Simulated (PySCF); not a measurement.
Relaxation path of Mg2F4 (start arrangement: direct bond, ends staggered). Level of theory: PBE0-D3(BJ)/def2-SVP, restricted, density fitting as run in PySCF.

```xyz
6

Mg     0.0000     0.0000    -1.4100
Mg     0.0000     0.0000     1.4100
F      1.7147     0.0000    -2.4000
F     -1.7147     0.0000    -2.4000
F      0.0000     1.7147     2.4000
F      0.0000    -1.7147     2.4000
```
Charge 0, spin multiplicity 1.

Energy above the end point at the optimiser's evaluations (trial steps that it rejected included):

```
evaluation | kcal/mol
        1 | ############################## 167.99
        4 | ################# 94.81
        6 | ########## 54.77
        9 | ### 15.64
       12 | ## 12.71
       15 | # 5.54
       17 |  1.87
       20 |  0.80
       23 |  0.11
       26 |  0.02
       28 |  0.01
       31 |  0.00
```

Distances along the way (Å):

```
evaluation  Mg1–Mg2  Mg1–F5  Mg2–F3
----------  -------  ------  ------
1              2.82    4.18    4.18
7              3.00    2.33    2.33
13             2.88    1.91    1.91
19             2.91    1.96    2.02
25             2.90    1.90    1.90
31             2.90    1.90    1.90
```

Outcome: the atoms rearrange to a network that is planar, 6 bonds (2 F with 1 neighbour, 2 F with 2 neighbours, 2 Mg with 3 neighbours); minimum (D2h).
